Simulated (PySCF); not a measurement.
Compound: C5H9O2S (doublet state).
Geometry (GFN2-xTB, Å), atoms numbered from 1 in this order:
```
atom  x, y, z in Å
O1     0.0811   -0.9536    2.0426
S2    -0.2419   -1.3387    0.6959
O3    -0.6415   -2.7018    0.4705
C4    -1.5345   -0.2271    0.0613
C5    -0.9891    1.2011    0.1590
C6     0.2576    1.3517   -0.6231
C7     1.4413    0.5545   -0.2333
C8     1.1707   -0.9461   -0.3806
H9    -1.7347   -0.5354   -0.9606
H10   -2.4180   -0.3735    0.6767
H11   -1.7488    1.9117   -0.1720
H12   -0.7841    1.3747    1.2222
H13    0.2623    1.9221   -1.5338
H14    1.6656    0.7174    0.8276
H15    2.3151    0.8340   -0.8246
H16    2.0103   -1.5508   -0.0491
H17    0.8814   -1.2280   -1.3887
```

The hyperfine couplings belong to this conformer and change with its torsions.

The species is `O=S1(=O)CC[CH]CC1` [radical].

Level of theory: UKS B3LYP, pcH-1 on C H O S, non-relativistic, mean-field spin-orbit, GIAO in PySCF 2.14.0. Isolated species at its GFN2-xTB geometry (one conformer only). The geometry wasn't refined by DFT: couplings that depend on bond lengths, twists or pyramidal angles can differ widely from those at the functional's own minimum. The SCF solution wasn't tested for stability.

Q: Match the computed a_iso(13C) values +96.2, +71.3, -30.7 MHz (means over equivalent nuclei) with the sites C4/C8; C5/C7; C6.

A: 
```
 site  a_iso (MHz)  ρ(0) (bohr⁻³)                 position  distance from C6 (Å)  spin population  largest |T| (MHz)
C4/C8        +71.3        +0.0634          2 bonds from C6                  2.48            +0.04               10.0
C5/C7        -30.7        -0.0273           1 bond from C6                  1.48            -0.08                2.1
   C6        +96.2        +0.0856  largest spin population                  0.00            +1.03              160.7
```

Q: The isotropic 1H couplings, averaged over equivalent nuclei, are -65.2, +42.1, +1.8 MHz. Assign them to H9/H10/H16/H17; H11/H12/H14/H15; H13.

A: 
```json
{"site": "H9/H10/H16/H17", "a_iso (MHz)": "+1.8", "ρ(0) (bohr⁻³)": "+0.0004", "position": "γ, 3 bonds from C6", "distance from C6 (Å)": "3.10", "bound to": "C4/C8", "spin population there": "+0.04", "largest |T| (MHz)": "6.2"}
{"site": "H11/H12/H14/H15", "a_iso (MHz)": "+42.1", "ρ(0) (bohr⁻³)": "+0.0094", "position": "β, 2 bonds from C6", "distance from C6 (Å)": "2.13", "bound to": "C5/C7", "spin population there": "-0.08", "largest |T| (MHz)": "9.2"}
{"site": "H13", "a_iso (MHz)": "-65.2", "ρ(0) (bohr⁻³)": "-0.0146", "position": "α, 1 bond from C6", "distance from C6 (Å)": "1.07", "bound to": "C6", "spin population there": "+1.03", "largest |T| (MHz)": "39.0"}
```

ρ(0) is the spin density at the nucleus and T the dipolar tensor; a_iso includes a spin–orbit part; entries for several nuclei are means. The Mulliken spin populations are largest on C6 (+1.03), C7 (-0.08) and C5 (-0.08). C6 is the only atom above +0.15. The positive populations add up to 1.21 and the negative ones to -0.21, together 2S = 1. The angles at C6 add up to 359.5°, so it is planar; its axial dipolar tensor and the negative coupling of its proton fit spin in a p orbital normal to that plane.

β density exceeds α density at some nuclei, such as C5/C7 (-0.0273), H13 (-0.0146) and S2 (-0.0081), spin density in bohr⁻³. In a single determinant that takes different orbitals for the two spins, that is spin polarisation.

Means are taken over nuclei equivalent by connectivity, which assumes that they swap fast. The 1H value of +42.1 MHz is a mean of couplings from 6.3 to 78.0 MHz in this one geometry, not an average over conformers. The 1H value of +1.8 MHz is a mean of couplings from -3.8 to 7.5 MHz in this one geometry, not an average over conformers.

On one thread, Arm Neoverse V2 (aarch64), shared host with 96 logical CPUs at a one-minute load of 78, this took 2.1 min wall (grids of density and orbitals included) and 1.1 GiB of memory at its peak.
